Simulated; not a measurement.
Geometry (Å), basis def2-TZVPD:
```xyz
2

K      0.00000     0.00000    -1.34814
Cl     0.00000     0.00000     1.50675
```

Output of a run of the program:

```
WARN dft: RAYON_NUM_THREADS=1 ignored (pool sized by the plan → 1); use --threads N
Functional definition: CAM-B3LYP
integrals: 0.03 GiB planned
664 factors; their error is unknown
integrals: 0.06 GiB planned
203 factors; integrals over basis functions are off by at most 4.7e-5 eV
mean field: 0.37 GiB planned
mean field evaluation 1: about -28850.0171 eV, gradient 1.6e1 eV
mean field evaluation 2: about -28850.5674 eV, gradient 1.6e1 eV
mean field evaluation 4: about -28851.5282 eV, gradient 3.7e-1 eV
mean field evaluation 8: about -28851.6180 eV, gradient 7.8e-2 eV
mean field evaluation 16: about -28851.6181 eV, gradient 2.6e-4 eV
mean field -28851.61811483 eV, -1060.2774093907 hartree, gradient 2.1e-5 eV, S^2 0.750063; 1 other end points of the search recorded, 0 dependent functions left out
the calculation of the forces begins
reference -28851.61820718 eV, -1060.2774127847 hartree; 19, 18 occupied and 63, 64 virtual orbitals, 664 factors
Total energy: -28851.61820718 eV, -1060.2774127847 hartree
Atom 0 at    -0.000000    -0.000000    -1.348141 Å, force     0.000000    -0.000000    -0.000409 eV/Å
Atom 1 at     0.000000     0.000000     1.506746 Å, force    -0.000000     0.000000     0.000409 eV/Å
Dipole moment:     0.000000    -0.000000     0.590632 e Å
```

Q: Write an input that produces this run.

A: This is not unique; one that fits is 
Input:
```yaml
crystal:
  periodic: [false, false, false]
  atoms:
    - {symbol: K, position_ang: [-0.00000000, -0.00000000, -1.34814124]}
    - {symbol: Cl, position_ang: [0.00000000, 0.00000000, 1.50674609]}
basis:
  gaussian:
    orbitals: def2-TZVPD
hamiltonian:
  xc: {name: CAM-B3LYP}
total_charge: -1
magnetization: {spin_polarized: true, initial_magnetization: 1}
output: {forces: true}
```
